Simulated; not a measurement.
Basis-set extrapolation for CH4AlClO2 (PBE0-D4/def2-TZVP geometry, frozen core). Multiplicity 1, RHF reference.

```
                      def2-TZVPP   def2-QZVPP
                 HF  -891.549546  -891.578467
    MP2 correlation    -0.899351    -0.974773
CCSD(T) correlation    -0.973136      not run
```

Energies in hartree. Use E(X) = E(∞) + A·exp(−7.88·√X) for Hartree–Fock and E(X) = E(∞) + B·X^(−2.97) for correlation, with X = 3 and 4, and add CCSD(T) minus MP2 of the smaller set to the MP2 limit.

Task: What is the CCSD(T) energy at the basis-set limit?

Result: HF limit: -891.578467 + (-0.028921) × 0.13774 = -891.58245. MP2 limit: -0.974773 + (-0.075422) × 0.74074 = -1.03064. Higher-order term: -0.973136 − (-0.899351) = -0.07378. Total: -892.68687 hartree, 103.0 kcal/mol below CCSD(T)/def2-TZVPP.

Wall times of runs on this molecule (9 atoms): PBE0-D4/def2-TZVPP single point, 2.3 s; PBE0-D4/def2-TZVP vibrational analysis, 95 s. They ran on 4 threads of AMD EPYC 7B13. The hosts were shared with other jobs. The program was a development build.
